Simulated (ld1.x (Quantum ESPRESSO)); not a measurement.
**PBE TM dataset for Ag, scalar-relativistic all-electron reference.**

Input for ld1.x (Quantum ESPRESSO) 7.5:

```
&input
   title='Ag', zed=47., rel=1, dft='PBE', iswitch=3,
   config='[Kr] 4d10 5s1 5p0',
   nld=3, rlderiv=3.20, eminld=-3.0, emaxld=5.0, deld=0.02
 /
 &inputp
   pseudotype=2, tm=.true., lloc=2,
   nlcc=.false.,
   file_pseudopw='Ag.UPF', file_wfcaegen='ae.wfc', file_wfcncgen='nc.wfc', file_beta='beta', file_chi='chi'
 /
3
5S  1  0   1.00   0.00  2.40  2.40  0.0
5P  2  1   0.00   0.00  2.95  2.95  0.0
4D  3  2  10.00   0.00  1.10  1.10  0.0
 &test
   configts(1)='4d10 5s1 5p0'
 /
```

Command:

```bash
ld1.x < Ag.in > Ag.out
```

Resulting log (shortened: banner, matrices, multipoles, cross overlaps and the repeated all-electron block are left out):

```
Program LD1 v.7.5
     --------------------------- All-electron run ----------------------------

     Ag
     scalar relativistic calculation

     atomic number is 47.00
     dft =PBE   lsd =0 sic =0 latt =0  beta=0.20 tr2=1.0E-14
     Exchange-correlation= PBE
                           (   1   4   3   4   0   0   0)
     mesh =1237 r(mesh) =  99.46963 a.u. xmin = -7.00 dx = 0.01250
     1 Ry =  13.60569312 eV, c = 137.03599908

     n l     nl                  e(Ry)          e(Ha)          e(eV)
     1 0     1S 1( 2.00)     -1861.7536      -930.8768    -25330.4483
     2 0     2S 1( 2.00)      -274.1154      -137.0577     -3729.5296
     2 1     2P 1( 6.00)      -245.8688      -122.9344     -3345.2153
     3 0     3S 1( 2.00)       -50.2523       -25.1262      -683.7174
     3 1     3P 1( 6.00)       -40.9750       -20.4875      -557.4932
     4 0     4S 1( 2.00)        -6.9861        -3.4931       -95.0511
     4 1     4P 1( 6.00)        -4.3046        -2.1523       -58.5668
     3 2     3D 1(10.00)       -26.3476       -13.1738      -358.4778
     4 2     4D 1(10.00)        -0.5471        -0.2735        -7.4433
     5 0     5S 1( 1.00)        -0.3237        -0.1619        -4.4046
     5 1     5P 1( 0.00)        -0.0541        -0.0271        -0.7367

     final scf error:  5.8E-15 reached in  29 iterations

     Etot =  -10632.075544 Ry,   -5316.037772 Ha, -144656.757108 eV

     Ekin =   11045.682223 Ry,    5522.841111 Ha,  150284.162659 eV
     Encl =  -25700.050737 Ry,  -12850.025369 Ha, -349667.003579 eV
     Eh   =    4320.465290 Ry,    2160.232645 Ha,   58782.924888 eV
     Exc  =    -298.172319 Ry,    -149.086160 Ha,   -4056.841075 eV

     normalization and overlap integrals

     s(1S/1S) =  1.000000  <r> =   0.0311  <r2> =    0.0013  r(max) =   0.0202
     s(2S/2S) =  1.000000  <r> =   0.1349  <r2> =    0.0215  r(max) =   0.1136
     s(2P/2P) =  1.000000  <r> =   0.1177  <r2> =    0.0169  r(max) =   0.0907
     s(3S/3S) =  1.000000  <r> =   0.3685  <r2> =    0.1553  r(max) =   0.3328
     s(3P/3P) =  1.000000  <r> =   0.3676  <r2> =    0.1569  r(max) =   0.3246
     s(4S/4S) =  1.000000  <r> =   0.9120  <r2> =    0.9431  r(max) =   0.8186
     s(4P/4P) =  1.000000  <r> =   1.0010  <r2> =    1.1499  r(max) =   0.8714
     s(3D/3D) =  1.000000  <r> =   0.3458  <r2> =    0.1425  r(max) =   0.2725
     s(4D/4D) =  1.000000  <r> =   1.4179  <r2> =    2.5077  r(max) =   1.0381
     s(5S/5S) =  1.000000  <r> =   3.1661  <r2> =   11.7172  r(max) =   2.4902
     s(5P/5P) =  1.000000  <r> =   5.3534  <r2> =   35.0967  r(max) =   3.8569

     ------------------------ End of All-electron run ------------------------

     --------------------- Generating NC pseudopotential ---------------------

      Generating local pot.: lloc=2, matching radius rcloc =   1.1000

      Wfc   5S  rcut= 2.399  Using Troullier-Martins method

      Wfc   5P  rcut= 2.930  Using Troullier-Martins method

     ------------------- End of pseudopotential generation -------------------

     Computing logarithmic derivative in   3.21756
     Computing logarithmic derivative in   3.21756
     Computing the partial wave expansion
     R is outside the sphere for l=    0 j= 0.00
     R is outside the sphere for l=    1 j= 0.00
       no projector for channel:   2

     ---------------------- Testing the pseudopotential ----------------------

     Ag
     scalar relativistic calculation

     atomic number is 47.00   valence charge is 11.00
     dft =PBE   lsd =0 sic =0 latt =0  beta=0.20 tr2=1.0E-14
     mesh =1237 r(mesh) =  99.46963 xmin = -7.00 dx = 0.01250

     n l     nl             e AE (Ry)        e PS (Ry)    De AE-PS (Ry)
     3 2     4D   1(10.00)       -0.54707       -0.54704       -0.00003
     1 0     5S   1( 1.00)       -0.32373       -0.32374        0.00000
     2 1     5P   1( 0.00)       -0.05415       -0.05415       -0.00000

     eps = 6.7E-15  iter = 26

     Etot =  -10632.075544 Ry,   -5316.037772 Ha, -144656.757108 eV
     Etotps =   -74.203483 Ry,     -37.101742 Ha,   -1009.589825 eV

     Ekin =      67.192698 Ry,      33.596349 Ha,     914.203227 eV
     Encl =    -202.133685 Ry,    -101.066842 Ha,   -2750.168887 eV
     Ehrt =      71.838867 Ry,      35.919433 Ha,     977.417572 eV
     Ecxc =     -11.518459 Ry,      -5.759230 Ha,    -156.716620 eV
     Epseu=       0.417096 Ry,       0.208548 Ha,       5.674883 eV

     ---------------------- End of pseudopotential test ----------------------
```

Note: ghost states, extra bound levels that the all-electron valence spectrum of the same l lacks: s at -153.6 eV, p at -47.6 eV. A true bound ghost makes a file unfit for plane-wave use.

Generation and configuration tests took about 2 s on one core of a shared server CPU.

Transferability test of the new file with ld1.x, input:

```
&input
   title='Ag', zed=47., rel=1, dft='PBE', iswitch=2,
   config='[Kr] 4d10 5s1 5p0'
 /
 &test
   file_pseudo='Ag.UPF', nconf=8,
   configts(1)='4d10 5s1 5p0',
   configts(2)='4d10 5s0 5p0',
   configts(3)='4d9 5s0 5p0',
   configts(4)='4d8 5s0 5p0',
   configts(5)='4d9 5s2 5p0',
   configts(6)='4d10 5s0 5p1',
   configts(7)='4d7 5s0 5p0',
   configts(8)='4d9 5s1 5p1'
 /
```

```bash
ld1.x < Ag.test.in > Ag.test.out
```

Pseudopotential blocks of its output, shortened (energy terms left out; the distinct warnings before each block abridged to one line each):

```
     ---------------------- Testing the pseudopotential ----------------------

     n l     nl             e AE (Ry)        e PS (Ry)    De AE-PS (Ry)
     3 2     4D   1(10.00)       -0.54707       -0.54704       -0.00003
     1 0     5S   1( 1.00)       -0.32373       -0.32374        0.00000
     2 1     5P   1( 0.00)       -0.05415       -0.05415       -0.00000

     eps = 9.3E-15  iter = 23

     Etot =  -10632.075544 Ry,   -5316.037772 Ha, -144656.757108 eV
     Etotps =   -74.203484 Ry,     -37.101742 Ha,   -1009.589828 eV

     ---------------------- End of pseudopotential test ----------------------

          ---------------------- Testing the pseudopotential ----------------------

     n l     nl             e AE (Ry)        e PS (Ry)    De AE-PS (Ry)
     3 2     4D   1(10.00)       -1.14941       -1.14573       -0.00368
     1 0     5S   1( 0.00)       -0.82952       -0.82839       -0.00113
     2 1     5P   1( 0.00)       -0.46274       -0.46221       -0.00053

     eps = 7.0E-15  iter = 12

     Etot =  -10631.505396 Ry,   -5315.752698 Ha, -144648.999851 eV
     Etotps =   -73.633641 Ry,     -36.816820 Ha,   -1001.836722 eV
     dEtot_ae =       0.570148 Ry
     dEtot_ps =       0.569843 Ry,   Delta E=       0.000305 Ry

     ---------------------- End of pseudopotential test ----------------------

          Warning: n=2, l=1 expected 0 nodes, found 1
     ---------------------- Testing the pseudopotential ----------------------

     n l     nl             e AE (Ry)        e PS (Ry)    De AE-PS (Ry)
     3 2     4D   1( 9.00)       -2.12347       -2.12310       -0.00037
     1 0     5S   1( 0.00)       -1.52825       -1.52233       -0.00591  !
     2 1     5P   1( 0.00)       -1.05448       -1.05448        0.00000

     eps = 3.9E-16  iter =  9

     Etot =  -10629.880051 Ry,   -5314.940025 Ha, -144626.885902 eV
     Etotps =   -72.010773 Ry,     -36.005386 Ha,    -979.756473 eV
     dEtot_ae =       2.195493 Ry
     dEtot_ps =       2.192711 Ry,   Delta E=       0.002782 Ry

     ---------------------- End of pseudopotential test ----------------------

          Warning: n=1, l=0 expected 0 nodes, found 1
     ---------------------- Testing the pseudopotential ----------------------

     n l     nl             e AE (Ry)        e PS (Ry)    De AE-PS (Ry)
     3 2     4D   1( 8.00)       -3.21492       -3.22555        0.01064  !
     1 0     5S   1( 0.00)       -2.31048       -2.31048        0.00000
     2 1     5P   1( 0.00)       -1.74292       -1.74292        0.00000

     eps = 7.8E-15  iter =  9

     Etot =  -10627.219911 Ry,   -5313.609956 Ha, -144590.692866 eV
     Etotps =   -69.345877 Ry,     -34.672939 Ha,    -943.498725 eV
     dEtot_ae =       4.855632 Ry
     dEtot_ps =       4.857606 Ry,   Delta E=      -0.001974 Ry

     ---------------------- End of pseudopotential test ----------------------

          ---------------------- Testing the pseudopotential ----------------------

     n l     nl             e AE (Ry)        e PS (Ry)    De AE-PS (Ry)
     3 2     4D   1( 9.00)       -0.78718       -0.79438        0.00720  !
     1 0     5S   1( 2.00)       -0.40805       -0.40606       -0.00199
     2 1     5P   1( 0.00)       -0.09034       -0.08898       -0.00135

     eps = 5.3E-15  iter = 26

     Etot =  -10631.775891 Ry,   -5315.887945 Ha, -144652.680124 eV
     Etotps =   -73.899742 Ry,     -36.949871 Ha,   -1005.457213 eV
     dEtot_ae =       0.299653 Ry
     dEtot_ps =       0.303742 Ry,   Delta E=      -0.004089 Ry

     ---------------------- End of pseudopotential test ----------------------

          ---------------------- Testing the pseudopotential ----------------------

     n l     nl             e AE (Ry)        e PS (Ry)    De AE-PS (Ry)
     3 2     4D   1(10.00)       -0.69327       -0.69194       -0.00133
     1 0     5S   1( 0.00)       -0.42303       -0.42265       -0.00037
     2 1     5P   1( 1.00)       -0.12424       -0.12418       -0.00006

     eps = 8.4E-15  iter = 14

     Etot =  -10631.791410 Ry,   -5315.895705 Ha, -144652.891267 eV
     Etotps =   -73.919436 Ry,     -36.959718 Ha,   -1005.725163 eV
     dEtot_ae =       0.284134 Ry
     dEtot_ps =       0.284048 Ry,   Delta E=       0.000086 Ry

     ---------------------- End of pseudopotential test ----------------------

          ---------------------- Testing the pseudopotential ----------------------

     n l     nl             e AE (Ry)        e PS (Ry)    De AE-PS (Ry)
     3 2     4D   1( 7.00)       -4.40306       -4.43260        0.02954  !
     1 0     5S   1( 0.00)       -3.16250       -3.84630        0.68380  !
     2 1     5P   1( 0.00)       -2.50954       -2.50954        0.00000

     eps = 6.8E-15  iter =  7

     Etot =  -10623.418864 Ry,   -5311.709432 Ha, -144538.976976 eV
     Etotps =   -65.524841 Ry,     -32.762420 Ha,    -891.510874 eV
     dEtot_ae =       8.656680 Ry
     dEtot_ps =       8.678643 Ry,   Delta E=      -0.021963 Ry

     ---------------------- End of pseudopotential test ----------------------

          BEWARE! Errors in PS-KS equations
     ---------------------- Testing the pseudopotential ----------------------

     n l     nl             e AE (Ry)        e PS (Ry)    De AE-PS (Ry)
     3 2     4D   1( 9.00)       -0.92072       -1.41803        0.49731  !
     1 0     5S   1( 1.00)       -0.49606       -0.93462        0.43856  !
     2 1     5P   1( 1.00)       -0.15316       -0.15316        0.00000

     eps = 6.3E-15  iter = 29

     Etot =  -10631.445495 Ry,   -5315.722747 Ha, -144648.184856 eV
     Etotps =   -73.388427 Ry,     -36.694213 Ha,    -998.500411 eV
     dEtot_ae =       0.630049 Ry
     dEtot_ps =       0.815057 Ry,   Delta E=      -0.185008 Ry

     ---------------------- End of pseudopotential test ----------------------
```
